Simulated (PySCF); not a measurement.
Work out the structure from these simulated measurements.

Formula: C2H12O2SSi3.

| Item | Value |
| --- | --- |
| NMR, other nuclei | isotropic shieldings of nuclei other than C and H, by class: 93 (2 O), 416 (3 Si), 186 (1 S) ppm [GIAO PBE0/pcSseg-1] |
| Valence photoelectron | vertical ionisation energy: 10.47 eV [ΔSCF CAM-B3LYP/def2-SVPD] |
| Triplet | lowest triplet excitation (Tamm–Dancoff): 7.40 eV [TDA CAM-B3LYP/def2-SVPD] |
| Dipole | 4.00 D [CAM-B3LYP/def2-SVPD] |
| Rotational structure | rotational constants A, B, C: 1.158, 0.913, 0.903 GHz [PBE0-D3(BJ)/def2-SVP] |
| 13C NMR | chemical shifts (computed TMS as zero) by class: 43.3 (1 C), 28.9 (1 C) ppm [GIAO PBE0/pcSseg-1] |
| UV, strongest line | among the 10 lowest singlet transitions: S3 at 7.93 eV (156 nm, f = 0.094) [TDDFT CAM-B3LYP/def2-SVPD] |
| UV, first state | lowest singlet excitation: 7.77 eV (160 nm, f = 0.003) [TDDFT CAM-B3LYP/def2-SVPD] |

The electronic properties come from PySCF, for the isolated species, density fitting. Levels stand in brackets. Geometry: PBE0-D3(BJ)/def2-SVP; no solvent, vibrations or thermal averaging. NMR values are class means; diastereotopic atoms form classes of their own.

**Question.** What is the compound? Reason from the data.

**Answer.** Numbering: `[CH3:1][S:2](=[O:3])(=[O:4])[C:5]([SiH3:6])([SiH3:7])[SiH3:8]`. 2 carbons fall into 2 classes; from least to most shielded: S-methyl carbon [C1] (43.3 ppm), sp3 carbon bound to sulfur [C5] (28.9 ppm). The other shieldings belong to: 93 ppm, sulfonyl oxygen [O3/O4]; 416 ppm, SiH3 silicon [Si6/Si7/Si8]; 186 ppm, sulfonyl sulfur [S2]. The first electron is taken from the HOMO, whose largest Löwdin shares are 0.30 on a sulfonyl oxygen, 0.23 on a sulfonyl oxygen, 0.14 on the sp3 carbon bound to sulfur and 0.11 on the sulfonyl sulfur. The optimised geometry has point group C1 and is an asymmetric top. Structure: `[SiH3]C([SiH3])(S(C)(=O)=O)[SiH3]`. Computed isomers that give other values at the same levels: `CO[Si@@H]([SiH2]O[SiH3])SC` (13C chemical shifts (computed TMS as zero) by class: 54.2 (1 C), 11.8 (1 C) ppm). The assignments are read from this structure; whether some other isomer fits the data as well wasn't checked.

The values belong to the conformer `[CH3:1][S:2](=[O:3])(=[O:4])[C:5]([SiH3:6])([SiH3:7])[SiH3:8]`: C1–S2–C5–Si6 160°.

Wall times with 20 atoms in the input: PBE0/pcSseg-1 NMR shielding (2 runs), 47 to 93 s each; PBE0-D3(BJ)/def2-SVP geometry optimisation, 7.5 min; TDDFT CAM-B3LYP/def2-SVPD, 23 min. They ran on one thread of Arm Neoverse N1 (where recorded). The times give a sense of scale, and aren't a controlled comparison. Some hosts were shared, so the times are rough.
